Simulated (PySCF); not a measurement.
**Where the electron goes**

Compound: CH10OSi3.
Geometry (GFN2-xTB, Å), atoms numbered from 1 in this order:
```
atom  x, y, z in Å
C1    -2.8288   -0.0912   -0.3643
Si2   -1.4156    0.4368    0.7827
O3    -0.0369   -0.2865    0.3383
Si4    1.1961   -0.9636   -0.4751
Si5    2.9507    0.5236   -0.4328
H6    -3.7660    0.3706   -0.0684
H7    -2.6321    0.1940   -1.3947
H8    -2.9724   -1.1684   -0.3460
H9    -1.6395   -0.0023    2.1605
H10   -1.1635    1.8769    0.6838
H11    0.6869   -1.2755   -1.8196
H12    1.4096   -2.2435    0.2126
H13    3.2247    1.1164    0.8825
H14    4.1933   -0.1418   -0.8446
H15    2.7890    1.6623   -1.3483
```

The calculation used TDDFT PBE0/def2-SVPD, vertical, gas phase, core orbitals frozen in the response (PySCF 2.14.0, density-fitted response routines).

Frontier orbitals with the atoms that hold most of them (Löwdin shares over 4%, at most four atoms; ? is withheld):

```csv
orbital,ε (eV),atoms
HOMO-3,-9.49,"Si5 16%, Si4 14%, H15 13%, Si2 12%"
HOMO-2,-9.13,"Si2 19%, C1 19%, H10 15%, Si4 11%"
HOMO-1,-8.37,"O3 31%, Si2 14%, H9 12%, Si4 12%"
HOMO,?,?
LUMO,-0.44,?
LUMO+1,0.18,"Si5 35%, Si4 29%, H15 10%, H13 7%"
LUMO+2,0.51,"Si5 29%, Si4 19%, Si2 13%, H15 6%"
```

Problem. Which atoms hold the HOMO, and with what shares?

Solution. O3 (bonded to 2 Si) 26%; Si5 (bonded to Si and 3 H) 20%; Si4 (bonded to O, Si and 2 H) 18%; Si2 (bonded to C, O and 2 H) 6%. By element: silicon 45%, oxygen 26%.

Problem. Which atoms hold the LUMO, and with what shares?

Solution. Si4 (bonded to O, Si and 2 H) 31%; Si5 (bonded to Si and 3 H) 22%; H11 (bonded to Si) 8%; O3 (bonded to 2 Si) 7%. By element: silicon 53% or more, hydrogen 8% or more, oxygen 7%.

Problem. What is the HOMO energy, and the HOMO–LUMO gap?

Solution. ε(HOMO) = -7.93 eV; the gap is 7.49 eV (0.2752 hartree).

Problem. The HOMO–LUMO gap is 7.49 eV. Where does the response calculation put the lowest singlet, and from which orbitals?

Solution. S1 is at 6.20 eV (f = 0.014), 1.29 eV below the gap, made of HOMO→LUMO (98%). 

Problem. One configuration dominates each of S1, S2 and S3. Which, and how do the shares of the two leading atoms of either orbital change from the occupied to the empty one?

Solution. 
- S1 (6.20 eV, f 0.014), HOMO→LUMO (98%): O3 26% → 7%, Si5 20% → 22%, Si4 18% → 31%
- S2 (6.64 eV, f 0.0025), HOMO-1→LUMO (96%): O3 31% → 7%, Si2 14% → at most 8%, Si4 12% → 31%, Si5 at most 12% → 22%
- S3 (6.97 eV, f 0.023), HOMO→LUMO+1 (95%): O3 26% → at most 7%, Si5 20% → 35%, Si4 18% → 29%

Löwdin shares depend on the basis, the more so with diffuse functions.

Time: 26 s wall; peak memory 0.81 GiB. Hardware: an AMD EPYC 7R43 with one thread, no GPU, on a shared host.
